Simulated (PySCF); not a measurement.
Method: PBE0-D3(BJ)/def2-TZVP in PySCF.

```python
import json, numpy as np
from pyscf import gto, dft
from fastk import lowrank_exchange
atoms = """
C     -1.655879     0.490136     0.096157
Si    -0.426655    -0.712752     0.036879
Al     1.876397     0.002028    -0.116424
H     -1.406555     1.546020     0.066477
H     -2.717085     0.273748     0.164321
H     -0.881173    -2.129244     0.084044
H      2.137141     1.565445    -0.152116
H      3.073808    -1.035381    -0.179337
"""
def scf(charge, spin, dm0=None):
    mol = gto.M(atom=atoms, basis='def2-tzvp', ecp={}, charge=charge, spin=spin, verbose=4, max_memory=3780)
    mf = dft.KS(mol, xc='pbe0').density_fit(auxbasis="def2-universal-jkfit")
    mf.disp = 'd3bj'
    mf.grids.level = 3
    mf.conv_tol = 1e-8
    mf.max_cycle = 60
    mf.kernel(dm0)
    if not mf.converged:
        mf = mf.newton().run(mf.mo_coeff, mf.mo_occ).undo_soscf()
    return mf
mf = scf(0, 0)
lowrank_exchange(mf)  # same exchange matrices as the stock routine, built faster for response steps
e, occ = np.ravel(mf.mo_energy), np.ravel(mf.mo_occ)
ev = 27.211386245988
occupied, empty = np.sort(e[occ > 0]) * ev, np.sort(e[occ == 0]) * ev
print("highest occupied levels (eV):", np.round(occupied[-6:], 3))
print("lowest empty levels (eV):", np.round(empty[:6], 3))
res = dict(converged=bool(mf.converged), energy=mf.e_tot, dispersion=float(mf.get_dispersion()) if mf.do_disp() else 0.0, nlc=bool(mf.do_nlc()), nao=mf.mol.nao, cycles=mf.cycles,
           occupied=occupied[-8:].tolist(), empty=empty[:8].tolist(), dipole=mf.dip_moment().tolist(), s2=float(mf.spin_square()[0]),
           mulliken=mf.mulliken_pop(verbose=3)[1].tolist(), meta_lowdin=mf.mulliken_meta(verbose=3)[1].tolist())
mf.grids = dft.gen_grid.Grids(mf.mol).set(level=1).build()  # coarser grid for the response steps
for singlet, n in ((True, 6), (False, 3)):
    td = mf.TDA(); td.singlet = singlet; td.nstates = n; td.conv_tol = 1e-4; td.kernel(); td.analyze(verbose=3)
    res["singlets" if singlet else "triplets"] = dict(e=(td.e * ev).tolist(), converged=np.ravel(td.converged).tolist(), f=td.oscillator_strength().tolist() if singlet else None)
dm = mf.make_rdm1()
res["vertical"] = []
for charge, spin in [(1, 1)]:
    ion = scf(charge, spin, np.array([dm / 2, dm / 2]) if dm.ndim == 2 else dm.sum(0))
    res["vertical"].append(dict(charge=charge, spin=spin, energy=ion.e_tot, converged=bool(ion.converged), s2=float(ion.spin_square()[0]), homo=float(np.ravel(ion.mo_energy)[np.ravel(ion.mo_occ) > 0].max() * ev)))
json.dump(res, open("result.json", "w"))
```

Output (fastk is a local helper that only speeds up exchange builds; the second block of atomic charges is the meta-Löwdin one):

```
nuclear repulsion = 116.430095390827
number of shells = 57
number of NR pGTOs = 212
number of NR cGTOs = 135
basis = def2-tzvp
ecp = {}

******** <class 'pyscf.df.df_jk.DFRKS'> ********
method = DFRKS
initial guess = minao
damping factor = 0
level_shift factor = 0
DIIS = <class 'pyscf.scf.diis.CDIIS'>
diis_start_cycle = 1
diis_space = 8
diis_damp = 0
SCF conv_tol = 1e-08
SCF conv_tol_grad = None
SCF max_cycles = 60
direct_scf = False
XC library pyscf.dft.libxc version 7.1.2
    S. Lehtola, C. Steigemann, M. J. T. Oliveira, and M. A. L. Marques,  SoftwareX 7, 1–5 (2018)
XC functionals = pbe0
    C. Adamo and V. Barone,  J. Chem. Phys. 110, 6158 (1999)
    M. Ernzerhof and G. E. Scuseria,  J. Chem. Phys. 110, 5029 (1999)
radial grids:
    Treutler-Ahlrichs [JCP 102, 346 (1995); DOI:10.1063/1.469408] (M4) radial grids

becke partition: Becke, JCP 88, 2547 (1988); DOI:10.1063/1.454033
grids dens level: 3
symmetrized grids: False
small_rho_cutoff = 0
Initial guess from minao.
tot grids = 101520
******** <class 'pyscf.df.df.DF'> ********
auxbasis = def2-universal-jkfit
Calc dispersion correction with DFTD3.
Parameters: xc=pbe0, version=d3bj, atm=False
init E= -572.582606563054
  HOMO = -0.274349819647771  LUMO = -0.130375251571351  gap/eV = 3.91775
cycle= 1 E= -572.639797965095  delta_E= -0.0572  |g|= 0.464  |ddm|= 2.11
  HOMO = -0.195026777871522  LUMO = -0.0850501669838408  gap/eV = 2.99262
cycle= 2 E= -572.391519399076  delta_E= 0.248  |g|= 0.911  |ddm|= 0.953
  HOMO = -0.246732981709933  LUMO = -0.0946452998158271  gap/eV = 4.13852
cycle= 3 E= -572.704224747768  delta_E= -0.313  |g|= 0.0794  |ddm|= 0.735
  HOMO = -0.24437230952979  LUMO = -0.0965602873713181  gap/eV = 4.02217
cycle= 4 E= -572.706821587839  delta_E= -0.0026  |g|= 0.0219  |ddm|= 0.0915
  HOMO = -0.244267126529028  LUMO = -0.0944697442856075  gap/eV = 4.07619
cycle= 5 E= -572.706978237452  delta_E= -0.000157  |g|= 0.0058  |ddm|= 0.0233
  HOMO = -0.245382459198769  LUMO = -0.0945775454422844  gap/eV = 4.10361
cycle= 6 E= -572.70698891496  delta_E= -1.07e-05  |g|= 0.00154  |ddm|= 0.00662
  HOMO = -0.245359092255477  LUMO = -0.0945057448202675  gap/eV = 4.10493
cycle= 7 E= -572.706989658038  delta_E= -7.43e-07  |g|= 0.000337  |ddm|= 0.00131
  HOMO = -0.245362931723271  LUMO = -0.0945159227867585  gap/eV = 4.10476
cycle= 8 E= -572.706989690842  delta_E= -3.28e-08  |g|= 8.43e-05  |ddm|= 0.000218
  HOMO = -0.24536432227724  LUMO = -0.0945143424393038  gap/eV = 4.10484
cycle= 9 E= -572.706989693416  delta_E= -2.57e-09  |g|= 1.07e-05  |ddm|= 7.36e-05
  HOMO = -0.245366811417405  LUMO = -0.0945146646986075  gap/eV = 4.10490
Extra cycle  E= -572.706989693379  delta_E= 3.71e-11  |g|= 1.52e-05  |ddm|= 1.89e-05
converged SCF energy = -572.706989693379
highest occupied levels (eV): [-11.95  -11.35   -9.875  -8.737  -7.917  -6.677]
lowest empty levels (eV): [-2.572 -0.451  0.142  0.662  1.176  1.689]
Calc dispersion correction with DFTD3.
Parameters: xc=pbe0, version=d3bj, atm=False
Dipole moment(X, Y, Z, Debye):  0.35440, -0.26469, -0.01738
 ** Mulliken atomic charges  **
charge of    0C =     -0.42109
charge of    1Si =     -0.03392
charge of    2Al =      0.33456
charge of    3H =      0.15204
charge of    4H =      0.14833
charge of    5H =     -0.00471
charge of    6H =     -0.08616
charge of    7H =     -0.08905
 ** Mulliken atomic charges  **
charge of    0C =     -0.53268
charge of    1Si =      0.22388
charge of    2Al =      0.33971
charge of    3H =      0.14309
charge of    4H =      0.14340
charge of    5H =     -0.06637
charge of    6H =     -0.12376
charge of    7H =     -0.12727
tot grids = 30304

******** <class 'pyscf.tdscf.rks.TDA'> for <class 'pyscf.df.df_jk.DFRKS'> ********
nstates = 6 singlet
deg_eia_thresh = 1.000e-03
wfnsym = None
conv_tol = 0.0001
eigh lindep = 1e-12
eigh level_shift = 0
eigh max_cycle = 100

Excitation energies (eV)
[3.94668428 4.08094628 4.81078872 5.43144846 5.83871916 5.85534682]

** Singlet excitation energies and oscillator strengths **
Excited State   1:      3.94668 eV    314.15 nm  f=0.2045
Excited State   2:      4.08095 eV    303.81 nm  f=0.0023
Excited State   3:      4.81079 eV    257.72 nm  f=0.0001
Excited State   4:      5.43145 eV    228.27 nm  f=0.0080
Excited State   5:      5.83872 eV    212.35 nm  f=0.1595
Excited State   6:      5.85535 eV    211.75 nm  f=0.0001

******** <class 'pyscf.tdscf.rks.TDA'> for <class 'pyscf.df.df_jk.DFRKS'> ********
nstates = 3 triplet
deg_eia_thresh = 1.000e-03
wfnsym = None
conv_tol = 0.0001
eigh lindep = 1e-12
eigh level_shift = 0
eigh max_cycle = 100

Excitation energies (eV)
[1.84959911 3.34129982 4.41673029]

** Triplet excitation energies and oscillator strengths **
Excited State   1:      1.84960 eV    670.33 nm  f=0.0000
Excited State   2:      3.34130 eV    371.07 nm  f=0.0000
Excited State   3:      4.41673 eV    280.71 nm  f=0.0000

nuclear repulsion = 116.430095390827
number of shells = 57
number of NR pGTOs = 212
number of NR cGTOs = 135
basis = def2-tzvp
ecp = {}

******** <class 'pyscf.df.df_jk.DFUKS'> ********
method = DFUKS
initial guess = minao
damping factor = 0
level_shift factor = 0
DIIS = <class 'pyscf.scf.diis.CDIIS'>
diis_start_cycle = 1
diis_space = 8
diis_damp = 0
SCF conv_tol = 1e-08
SCF conv_tol_grad = None
SCF max_cycles = 60
direct_scf = False
number electrons alpha = 19  beta = 18
XC library pyscf.dft.libxc version 7.1.2
    S. Lehtola, C. Steigemann, M. J. T. Oliveira, and M. A. L. Marques,  SoftwareX 7, 1–5 (2018)
XC functionals = pbe0
    C. Adamo and V. Barone,  J. Chem. Phys. 110, 6158 (1999)
    M. Ernzerhof and G. E. Scuseria,  J. Chem. Phys. 110, 5029 (1999)
radial grids:
    Treutler-Ahlrichs [JCP 102, 346 (1995); DOI:10.1063/1.469408] (M4) radial grids

becke partition: Becke, JCP 88, 2547 (1988); DOI:10.1063/1.454033
grids dens level: 3
symmetrized grids: False
small_rho_cutoff = 0
tot grids = 101520
******** <class 'pyscf.df.df.DF'> ********
auxbasis = def2-universal-jkfit
Calc dispersion correction with DFTD3.
Parameters: xc=pbe0, version=d3bj, atm=False
init E= -572.706989693379
  alpha nocc = 19  HOMO = -0.245362833615982  LUMO = -0.0945143300515348
  beta  nocc = 18  HOMO = -0.290940641370909  LUMO = -0.245362833615982

WARN: HOMO -0.245362833615982 >= LUMO -0.245362833615982

cycle= 1 E= -572.34493752875  delta_E= 0.362  |g|= 0.226  |ddm|= 0.364
  alpha nocc = 19  HOMO = -0.465295938117258  LUMO = -0.32647900798359
  beta  nocc = 18  HOMO = -0.488224053731631  LUMO = -0.464984662612036

WARN: HOMO -0.465295938117258 >= LUMO -0.464984662612036

cycle= 2 E= -571.997338700454  delta_E= 0.348  |g|= 0.626  |ddm|= 0.712
  alpha nocc = 19  HOMO = -0.503647590689841  LUMO = -0.290319539772586
  beta  nocc = 18  HOMO = -0.498458690920097  LUMO = -0.407532474797623
  HOMO = -0.49845869092  LUMO = -0.407532474798  gap/eV = 2.47423
cycle= 3 E= -572.385503286366  delta_E= -0.388  |g|= 0.085  |ddm|= 0.606
  alpha nocc = 19  HOMO = -0.491511840357954  LUMO = -0.274119811941052
  beta  nocc = 18  HOMO = -0.473509869660817  LUMO = -0.391425173771069
  HOMO = -0.473509869661  LUMO = -0.391425173771  gap/eV = 2.23364
cycle= 4 E= -572.392813440099  delta_E= -0.00731  |g|= 0.0336  |ddm|= 0.0943
  alpha nocc = 19  HOMO = -0.47901674481251  LUMO = -0.272775923427588
  beta  nocc = 18  HOMO = -0.473400950426908  LUMO = -0.38499899261312
  HOMO = -0.473400950427  LUMO = -0.384998992613  gap/eV = 2.40554
cycle= 5 E= -572.394141552517  delta_E= -0.00133  |g|= 0.0117  |ddm|= 0.0504
  alpha nocc = 19  HOMO = -0.481126454466432  LUMO = -0.271877405431045
  beta  nocc = 18  HOMO = -0.479483702238772  LUMO = -0.381852446944343
  HOMO = -0.479483702239  LUMO = -0.381852446944  gap/eV = 2.65668
cycle= 6 E= -572.394303303147  delta_E= -0.000162  |g|= 0.00418  |ddm|= 0.0152
  alpha nocc = 19  HOMO = -0.479653672686229  LUMO = -0.271542864866156
  beta  nocc = 18  HOMO = -0.479557894452949  LUMO = -0.381823763124128
  HOMO = -0.479557894453  LUMO = -0.381823763124  gap/eV = 2.65948
cycle= 7 E= -572.394328370457  delta_E= -2.51e-05  |g|= 0.00138  |ddm|= 0.00858
  alpha nocc = 19  HOMO = -0.479554403274396  LUMO = -0.271434280133164
  beta  nocc = 18  HOMO = -0.47970978233861  LUMO = -0.381715453277096
  HOMO = -0.479554403274  LUMO = -0.381715453277  gap/eV = 2.66233
cycle= 8 E= -572.394330496841  delta_E= -2.13e-06  |g|= 0.000453  |ddm|= 0.00232
  alpha nocc = 19  HOMO = -0.479570365620716  LUMO = -0.271352758848789
  beta  nocc = 18  HOMO = -0.479757920491285  LUMO = -0.381668126886233
  HOMO = -0.479570365621  LUMO = -0.381668126886  gap/eV = 2.66406
cycle= 9 E= -572.394330728186  delta_E= -2.31e-07  |g|= 8.41e-05  |ddm|= 0.000794
  alpha nocc = 19  HOMO = -0.479575978813417  LUMO = -0.271355821390994
  beta  nocc = 18  HOMO = -0.479767753830525  LUMO = -0.381672614766781
  HOMO = -0.479575978813  LUMO = -0.381672614767  gap/eV = 2.66409
cycle= 10 E= -572.394330738281  delta_E= -1.01e-08  |g|= 2.97e-05  |ddm|= 0.000182
  alpha nocc = 19  HOMO = -0.479564965905183  LUMO = -0.271352920406411
  beta  nocc = 18  HOMO = -0.479762336202228  LUMO = -0.381670101975914
  HOMO = -0.479564965905  LUMO = -0.381670101976  gap/eV = 2.66385
cycle= 11 E= -572.394330739536  delta_E= -1.25e-09  |g|= 9.46e-06  |ddm|= 6.32e-05
  alpha nocc = 19  HOMO = -0.479565758418259  LUMO = -0.271352154153007
  beta  nocc = 18  HOMO = -0.479763515969425  LUMO = -0.38166851936084
  HOMO = -0.479565758418  LUMO = -0.381668519361  gap/eV = 2.66392
Extra cycle  E= -572.39433073963  delta_E= -9.47e-11  |g|= 5.6e-06  |ddm|= 1.88e-05
converged SCF energy = -572.39433073963  <S^2> = 0.75353365  2S+1 = 2.0035305
```

Cost: around 29 core-seconds (rough).
